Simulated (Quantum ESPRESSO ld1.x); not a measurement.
The numbers below are computed, except where a source is named.
Pu I, configuration [Rn] 5f6 7s2.

Code: ld1.x of Quantum ESPRESSO 7.5. Model: scalar-relativistic Kohn-Sham, LDA (Slater exchange, Perdew-Zunger correlation), spin-polarised, spherical densities, point nucleus; open shells are filled with parallel spins first.

Energy parts (Ry):
total: -59113.223
kinetic: 70270.037
electron-nucleus: -150381.377
Hartree: 21951.347
exchange-correlation: -953.230

Orbitals (lengths in bohr, moments of r in powers of bohr):
[
 {"orbital": "1s down", "occ.": "1", "eigenvalue (Ry)": "-8990.3210", "<r^4>": "1.740e-07", "<1/r>": "128.0"},
 {"orbital": "1s up", "occ.": "1", "eigenvalue (Ry)": "-8990.3209", "<r^4>": "1.740e-07", "<1/r>": "128.0"},
 {"orbital": "2s up", "occ.": "1", "eigenvalue (Ry)": "-1694.8015", "<r^4>": "0.00002360", "<1/r>": "30.15"},
 {"orbital": "2s down", "occ.": "1", "eigenvalue (Ry)": "-1694.7993", "<r^4>": "0.00002360", "<1/r>": "30.15"},
 {"orbital": "2p up", "occ.": "3", "eigenvalue (Ry)": "-1396.4246", "<r^4>": "0.00002201", "<1/r>": "24.82"},
 {"orbital": "2p down", "occ.": "3", "eigenvalue (Ry)": "-1396.4227", "<r^4>": "0.00002201", "<1/r>": "24.82"},
 {"orbital": "3s up", "occ.": "1", "eigenvalue (Ry)": "-430.7397", "<r^4>": "0.0008321", "<1/r>": "11.08"},
 {"orbital": "3s down", "occ.": "1", "eigenvalue (Ry)": "-430.6999", "<r^4>": "0.0008320", "<1/r>": "11.08"},
 {"orbital": "3p up", "occ.": "3", "eigenvalue (Ry)": "-348.4207", "<r^4>": "0.001010", "<1/r>": "9.593"},
 {"orbital": "3p down", "occ.": "3", "eigenvalue (Ry)": "-348.3795", "<r^4>": "0.001010", "<1/r>": "9.594"},
 {"orbital": "3d up", "occ.": "5", "eigenvalue (Ry)": "-279.5915", "<r^4>": "0.0007818", "<1/r>": "8.880"},
 {"orbital": "3d down", "occ.": "5", "eigenvalue (Ry)": "-279.5583", "<r^4>": "0.0007817", "<1/r>": "8.881"},
 {"orbital": "4s up", "occ.": "1", "eigenvalue (Ry)": "-110.9602", "<r^4>": "0.01665", "<1/r>": "4.844"},
 {"orbital": "4s down", "occ.": "1", "eigenvalue (Ry)": "-110.9303", "<r^4>": "0.01664", "<1/r>": "4.844"},
 {"orbital": "4p up", "occ.": "3", "eigenvalue (Ry)": "-84.1090", "<r^4>": "0.02342", "<1/r>": "4.231"},
 {"orbital": "4p down", "occ.": "3", "eigenvalue (Ry)": "-84.0815", "<r^4>": "0.02341", "<1/r>": "4.231"},
 {"orbital": "4d up", "occ.": "5", "eigenvalue (Ry)": "-58.0004", "<r^4>": "0.02923", "<1/r>": "3.823"},
 {"orbital": "4d down", "occ.": "5", "eigenvalue (Ry)": "-57.9703", "<r^4>": "0.02919", "<1/r>": "3.823"},
 {"orbital": "4f up", "occ.": "7", "eigenvalue (Ry)": "-30.6066", "<r^4>": "0.03249", "<1/r>": "3.483"},
 {"orbital": "4f down", "occ.": "7", "eigenvalue (Ry)": "-30.5643", "<r^4>": "0.03238", "<1/r>": "3.483"},
 {"orbital": "5s up", "occ.": "1", "eigenvalue (Ry)": "-24.8236", "<r^4>": "0.2920", "<1/r>": "2.202"},
 {"orbital": "5s down", "occ.": "1", "eigenvalue (Ry)": "-24.6895", "<r^4>": "0.2897", "<1/r>": "2.208"},
 {"orbital": "5p up", "occ.": "3", "eigenvalue (Ry)": "-16.4235", "<r^4>": "0.4876", "<1/r>": "1.890"},
 {"orbital": "5p down", "occ.": "3", "eigenvalue (Ry)": "-16.2530", "<r^4>": "0.4831", "<1/r>": "1.896"},
 {"orbital": "5d up", "occ.": "5", "eigenvalue (Ry)": "-7.8445", "<r^4>": "0.9937", "<1/r>": "1.570"},
 {"orbital": "5d down", "occ.": "5", "eigenvalue (Ry)": "-7.6390", "<r^4>": "0.9864", "<1/r>": "1.576"},
 {"orbital": "6s up", "occ.": "1", "eigenvalue (Ry)": "-3.6874", "<r^4>": "7.162", "<1/r>": "0.9358"},
 {"orbital": "6s down", "occ.": "1", "eigenvalue (Ry)": "-3.4787", "<r^4>": "7.450", "<1/r>": "0.9277"},
 {"orbital": "6p up", "occ.": "3", "eigenvalue (Ry)": "-1.7095", "<r^4>": "19.04", "<1/r>": "0.7311"},
 {"orbital": "6p down", "occ.": "3", "eigenvalue (Ry)": "-1.5497", "<r^4>": "20.92", "<1/r>": "0.7163"},
 {"orbital": "7s up", "occ.": "1", "eigenvalue (Ry)": "-0.3075", "<r^4>": "529.3", "<1/r>": "0.3107"},
 {"orbital": "7s down", "occ.": "1", "eigenvalue (Ry)": "-0.2784", "<r^4>": "626.2", "<1/r>": "0.2974"},
 {"orbital": "5f up", "occ.": "6", "eigenvalue (Ry)": "-0.2186", "<r^4>": "18.70", "<1/r>": "0.9702"},
 {"orbital": "5f down", "occ.": "0", "eigenvalue (Ry)": "-0.0218", "<r^4>": "65.38", "<1/r>": "0.9211"}
]

The highest occupied level is 5f up at -2.975 eV. Spin moment in Bohr magnetons: 6. Summed over all electrons, <r^2> = 97.00 bohr^2, which gives a Langevin (diamagnetic) susceptibility term of -76.8 x 10^-6 cm^3/mol. The density falls to 0.001 e/bohr^3 at r = 5.21 bohr.

The calculation behind this took 1.5 s (wall time) on one thread (processor not recorded).
